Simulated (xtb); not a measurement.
Ga(H)(OH)(OMe) (CH5GaO2), SMILES [OH][GaH][O]C. All values are semi-empirical tight-binding results from xtb (GFN2-xTB unless named), good for trends rather than for accurate numbers. Coordinates come from a GFN2-xTB optimisation. The values are those of a single conformer.

For metal compounds this method's bond lengths and energies can be far off.

Question: Estimate the properties. (An estimate is asked for; the answer gives what the named calculation found.)

Answer: 
The point group as xtb finds it is Cs and the orbital gap is 4.58 eV. The zero-point energy comes out as 36.1 kcal/mol and the G − E(el) at 298.15 K (modified RRHO) is 16.4 kcal/mol.
